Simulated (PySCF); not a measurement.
C₆ coefficients of unlike pairs at BP86

Calculated with PySCF 2.14 from the dipole response of each species, C₆(A,B) = (3/π) ∫ α_A(iu) α_B(iu) du, in atomic units, from isotropic polarisabilities. For ions this is the dispersion term alone; charge-induced terms of lower order in 1/R come first.

```json
{"species": "Co⁺", "configuration": "[Ar] 3d8 (3F)", "basis": "aug-cc-pwCVTZ-DK with one added diffuse shell each of s, p, d, f, g type (11s10p8d5f4g)", "relativity": "spin-free X2C", "α (bohr³)": "11.21", "C₆ (like pair)": "40.18"}
{"species": "Se⁺", "configuration": "[Ar] 3d10 4s2 4p3 (4S)", "basis": "aug-cc-pVTZ-PP with one added diffuse shell each of s, d, f type with ECP10MDF (7s5p5d3f)", "relativity": "core potential", "α (bohr³)": "14.51", "C₆ (like pair)": "88.81"}
{"species": "Rn³⁺", "configuration": "[Xe] 4f14 5d10 6s2 6p3 (4S)", "basis": "aug-cc-pwCVTZ-DK3 (11s10p8d5f1g)", "relativity": "spin-free X2C", "α (bohr³)": "11.04", "C₆ (like pair)": "80.23"}
```

Estimate C₆ for Rn³⁺ with Se⁺.

The integral gives 81.87. The combination rule 2 C_A C_B / (C_A α_B/α_A + C_B α_A/α_B) gives 82.37 and the geometric mean 84.41.

No spin-orbit coupling is included, so Rn³⁺, close to jj coupling, stand for model states.

The other pairs:

```json
{"pair": "Rn³⁺, Co⁺", "C₆": "55.41"}
{"pair": "Se⁺, Co⁺", "C₆": "59.01"}
```
